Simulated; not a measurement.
Species: CH3BCl2, charge 0, singlet. CH3BCl2 (dichloro(methyl)borane, SMILES CB(Cl)Cl).
B3LYP-D3(BJ)/def2-TZVP minimum from the program:
```
C
H 1 1.0901
H 1 1.0901 2 109.93
H 1 1.0973 2 106.81 3 115.52
B 1 1.5535 2 112.53 4 118.20
Cl 5 1.7593 1 121.14 2 153.42
Cl 5 1.7593 1 121.14 2 -28.55
```

Atomisation energy term by term, kcal/mol (programs: the program). UHF or UKS for unpaired electrons; spin-orbit terms are left out. Correlated methods leave the cores frozen. Rows without X2C or -DK are non-relativistic. CBS(X,Y): correlation extrapolated as X^-3, Hartree-Fock from the larger set. A bracket is a step between two methods taken in the basis named. '+ core + X2C': CCSD(T) terms for core correlation (cc-pwCVTZ, 1s frozen past Ne) and scalar relativity (cc-pVTZ-DK). For partners of very few electrons the exact lower level stands in for a higher one.

| term | basis | kcal/mol |
|---|---|---|
| Hartree-Fock | cc-pV(Q+d)Z | 480.56 |
| CCSD correlation | CBS(cc-pV(T+d)Z,cc-pV(Q+d)Z) | 128.87 |
| (T) | CBS(cc-pV(T+d)Z,cc-pV(Q+d)Z) | 10.66 |
| CCSDT(Q) - CCSD(T) | cc-pV(D+d)Z | 0.36 |
| core correlation | cc-pwCVTZ | 2.78 |
| scalar relativity | X2C, cc-pVTZ-DK | -0.69 |
| sum: De |  | 622.5 |
